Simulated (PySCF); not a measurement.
Members of one family of related compounds. Level of theory: TDDFT wB97X-D/def2-SVPD, vertical, gas phase, core orbitals frozen in the response, def2 core potentials past Kr in PySCF. Geometries: PBE0-D3(BJ)/def2-SVP; one conformer of each isolated species. Triplets are in the Tamm–Dancoff approximation. Atoms past krypton carry core potentials; spin–orbit coupling is left out.

Question: Rank by computed HOMO energy, lowest first.
A. SbMe2F (`[CH3][Sb]([CH3])[F]`)
B. SbMe2Et (`C[CH2][Sb]([CH3])[CH3]`)
C. SbMe2(SiH3) (`[CH3][Sb]([CH3])[SiH3]`)
D. SbMe2H (`[H][Sb]([CH3])[CH3]`)

Answer: A (-8.87 eV), D (-8.42 eV), C (-8.26 eV), B (-8.08 eV).

```json
{"SMILES": "[CH3][Sb]([CH3])[F]", "HOMO (eV)": "-8.87", "LUMO (eV)": "0.69", "T1 (eV)": "4.08", "α (au)": "68.1", "gap (eV)": "9.56", "f (S1)": "0.047", "S1 mainly": "H→L (98%)"}
{"SMILES": "[H][Sb]([CH3])[CH3]", "HOMO (eV)": "-8.42", "LUMO (eV)": "1.61", "T1 (eV)": "4.85", "α (au)": "72.0", "gap (eV)": "10.03", "f (S1)": "0.135", "S1 mainly": "H→L (94%)"}
{"SMILES": "[CH3][Sb]([CH3])[SiH3]", "HOMO (eV)": "-8.26", "LUMO (eV)": "1.32", "T1 (eV)": "4.59", "α (au)": "103.9", "gap (eV)": "9.58", "f (S1)": "0.047", "S1 mainly": "H→L+1 (95%)"}
{"SMILES": "C[CH2][Sb]([CH3])[CH3]", "HOMO (eV)": "-8.08", "LUMO (eV)": "1.77", "T1 (eV)": "4.77", "α (au)": "97.0", "gap (eV)": "9.85", "f (S1)": "0.138", "S1 mainly": "H→L (85%)"}
```

H and L stand for HOMO and LUMO.

- `[CH3][Sb]([CH3])[F]`: Löwdin shares by element: HOMO antimony 56%, carbon 28%, fluorine 9%; LUMO antimony 62%, carbon 16%, fluorine 15%.
- `[H][Sb]([CH3])[CH3]`: Löwdin shares by element: HOMO antimony 64%, carbon 23%, hydrogen 7% or more; LUMO antimony 46%, carbon 29%, hydrogen 8% or more (atoms not listed hold the other 17%).
- `[CH3][Sb]([CH3])[SiH3]`: Löwdin shares by element: HOMO antimony 60%, carbon 17%, silicon 14%; LUMO antimony 43%, silicon 24%, hydrogen 8% or more, carbon 6% or more (atoms not listed hold the other 19%).
- `C[CH2][Sb]([CH3])[CH3]`: Löwdin shares by element: HOMO antimony 60%, carbon 31% or more; LUMO antimony 42%, carbon 29% or more (atoms not listed hold the other 29%).

Time and hardware: 4 timed runs behind this (TDDFT wB97X-D/def2-SVPD; inputs of 10 to 16 atoms) needed 22 to 69 s of wall time each, on one thread of Arm Neoverse V1 (where recorded). Some hosts were shared, so the times are rough.
